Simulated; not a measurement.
# Match the barriers

Saddle point of C2H10OSi, singlet (CH₆OSi ([CH3][SiH2][OH]) + CH₄ → C₂H₈Si (C[SiH2]C) + H₂O; bonds formed: Si1–C7, O2–H6; bonds broken: Si1–O2, H6–C7), PBE0-D4/def2-TZVP structure:

Si1  (-0.804, 0.202, -0.316)
O2  (-0.177, 1.701, 0.631)
H3  (-0.971, 0.080, -1.792)
H4  (-2.201, 0.659, 0.046)
C5  (-0.676, -1.399, 0.652)
H6  (0.746, 1.202, 0.291)
C7  (1.356, 0.312, -0.780)
H8  (-0.407, 1.777, 1.566)
H9  (-1.644, -1.907, 0.648)
H10  (0.084, -2.078, 0.265)
H11  (-0.430, -1.188, 1.697)
H12  (1.360, -0.720, -1.133)
H13  (2.245, 0.393, -0.134)
H14  (1.518, 0.964, -1.642)
(Å)

Program: an electronic-structure code. Basis: def2-TZVPP, with def2-QZVPP for the basis limit. Cores are frozen in the correlated methods. Extrapolation: Hartree–Fock as exp(−7.88 √X), correlation as X^−2.97. Four methods, as single points on the PBE0-D4 structures, gave these electronic barriers from the start structure: 262.7, 283.5, 298.4, 390.5 kJ/mol.

**Question.** The methods were, in alphabetical order, HF, MP2, PBE-D4, r2SCAN-D4. Which gave which? (A judgement: the text doesn't fix the answer.)

**Answer.** The calculation gives: PBE-D4 262.7; r2SCAN-D4 283.5; MP2 298.4; HF 390.5 kJ/mol. For comparison, CCSD(T) at an estimated basis limit (MP2 extrapolated from triple and quadruple zeta, plus CCSD(T) − MP2 in triple zeta) gives 303.6 kJ/mol.

No T1 diagnostic of these runs exceeds 0.011.

Labels in which every atom is bracketed show which atoms are joined, not bond orders.

For scale, one of the runs: CCSD(T)/def2-TZVPP, 275 basis functions, launched by `dft run in.yaml --threads 8 --pin off --events-out ev --progress --plain --max-ram 19148MiB`. Hardware: 8 CPU threads of an Arm Neoverse V1, shared host. Wall time 110 s; peak host memory 7.6 GiB.
